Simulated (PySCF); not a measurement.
Compound: C5H14N2SSi.
Structure used (GFN2-xTB), in Å, numbered top down from 1:
```
atom  x, y, z in Å
C1     2.1699   -0.2983    0.1452
C2     1.2825    0.8139   -0.3474
S3     0.0362    0.2811   -1.5497
Si4   -1.3235   -0.9344   -0.3623
C5    -1.8140   -0.1225    1.2754
N6    -2.7720   -1.2093   -1.2714
N7    -0.4587   -2.3889   -0.0158
C8     0.9157    1.9445    0.5641
C9     1.8600    2.1766   -0.5791
H10    2.6702   -0.7743   -0.6967
H11    2.9252    0.0948    0.8232
H12    1.5812   -1.0517    0.6657
H13   -0.9510    0.0261    1.9148
H14   -2.2838    0.8430    1.1206
H15   -2.5195   -0.7518    1.8060
H16   -2.6741   -1.6120   -2.1907
H17   -3.4529   -0.4677   -1.3109
H18   -0.9360   -3.1098    0.5007
H19    0.0935   -2.8012   -0.7512
H20   -0.0751    2.3660    0.4886
H21    1.3126    1.9335    1.5693
H22    2.9083    2.3247   -0.3649
H23    1.5006    2.7447   -1.4232
```

Definitions: NICS(0) = −σiso at the ring centroid; NICS(1) = −σiso and NICS(1)zz = −σzz at ±1 Å along the ring normal z. Level: GIAO PBE0/pcSseg-1 (PySCF, non-relativistic, gas phase) on the GFN2-xTB geometry, one conformer.

Ring bond lengths (Å), with Mayer bond orders in brackets: C2–C8 1.498 (0.90), C8–C9 1.501 (0.97), C9–C2 1.498 (0.93).

Question: What do the NICS probes read (ppm)?

Answer: 
```json
{"ring": "C2–C8–C9", "type": "3-membered carbocycle; formal bonds all single", "NICS(0)": "-43.8", "NICS(1), two faces": "-8.6 / -7.7", "NICS(1)zz, two faces": "-22.8 / -19.9", "rms pucker (Å)": "0.00", "centre to ring atoms, mean (Å)": "0.87"}
```

Question: What do they say, and how far can they be read as aromaticity?

Answer: 
- C2–C8–C9: mean NICS(1)zz -21.3 ppm, shielded. C2, C8, C9 have four or more neighbours; no verdict on aromaticity is drawn. NICS(0) lies 36 ppm below the mean NICS(1).

Question: At the second NICS(1) probe listed for ring C2–C8–C9, 1 Å off the ring, what do the in-plane components average?

Answer: The isotropic value is a third of the trace: (3 × -7.7 − (-19.9))/2 = -1.6 ppm.

The run took 57 s of wall time on one thread of an Arm Neoverse V2, shared host, and the process peaked at 1.1 GiB of memory. This is the whole shielding run at PBE0/pcSseg-1, SCF included.
